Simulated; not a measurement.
Input and output for `C[O][Mo](=[O])([OH])([Cl])[Cl]`.

```yaml
crystal:
  periodic: [false, false, false]
  atoms:
    - {symbol: C, position_ang: [0.273648, -1.831853, 0.617122]}
    - {symbol: O, position_ang: [-0.553796, -0.941058, -0.064938]}
    - {symbol: Mo, position_ang: [-0.545454, 0.841244, -0.515867]}
    - {symbol: O, position_ang: [-1.969233, 0.950015, -1.339725]}
    - {symbol: O, position_ang: [0.034702, 2.606832, -0.652149]}
    - {symbol: Cl, position_ang: [-0.761232, 1.233707, 1.756794]}
    - {symbol: Cl, position_ang: [1.265796, 0.300833, -1.858361]}
    - {symbol: H, position_ang: [1.250372, -1.875296, 0.122327]}
    - {symbol: H, position_ang: [-0.189910, -2.819624, 0.609728]}
    - {symbol: H, position_ang: [0.405858, -1.490383, 1.649894]}
    - {symbol: H, position_ang: [0.854649, 2.968484, -0.304326]}
basis:
  gaussian: {orbitals: STO-3G, fitting: {mean_field: cc-pVTZ-jkfit}, final_grid: {core_spheres: 8, valence_spheres: 7, degree: 23}, point_charges: [{charge: -1.00, position_ang: [5.983, 0.589, -0.716]}]}
hamiltonian: {xc: {name: r2SCAN}, dispersion: d4}
scf: {lower_state_search: full}
```

```sh
$ dft run in.yaml --threads 2 --pin off --events-out ev --progress --plain --max-ram 32768MiB --backend cpu
```

It prints (some lines left out):

```
Functional definition: r2SCAN
Error: <dir> the basis set cc-pVTZ-JKFIT has no functions for Mo
```

It took 0.2 s on 2 threads of an AMD EPYC 7R13 on a shared host, with 0.09 GiB of host memory at the peak.
